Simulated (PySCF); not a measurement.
PySCF was given this input:
```python
from pyscf import gto, scf, mcscf
import numpy

mol = gto.Mole()
mol.atom = '''
    C     0.00000000    0.00000000   -1.03416360
    N     0.00000000    0.00000000    0.50860505
'''
mol.basis = 'def2-svp'
mol.charge = 1
mol.verbose = 4
mol.build()

mf = scf.RHF(mol)
mf.kernel()
mc = mcscf.CASSCF(mf, 8, 6)
mc.fix_spin_(ss=0.0)
mc.kernel()
occ = numpy.linalg.eigvalsh(mc.fcisolver.make_rdm1(mc.ci, mc.ncas, mc.nelecas))[::-1]
ss = mc.fcisolver.spin_square(mc.ci, mc.ncas, mc.nelecas)[0]
print('natural occupations', occ.round(4), ' <S^2>', round(ss, 4))
```

**Question.** What number of basis functions does CASSCF(6,8)/def2-SVP (PySCF) give?

**Answer.** 28

**Question.** Estimate the SCF-reference HOMO-LUMO gap that CASSCF(6,8)/def2-SVP returns for this input.

**Answer.** 9.02 eV

**Question.** What SCF-reference Mulliken (on the basis functions themselves) charges in atom order does CASSCF(6,8)/def2-SVP give?

**Answer.** C1 0.83, N2 0.17

**Question.** Estimate the nuclear repulsion energy that CASSCF(6,8)/def2-SVP returns for this input.

**Answer.** 14.4062 Eh
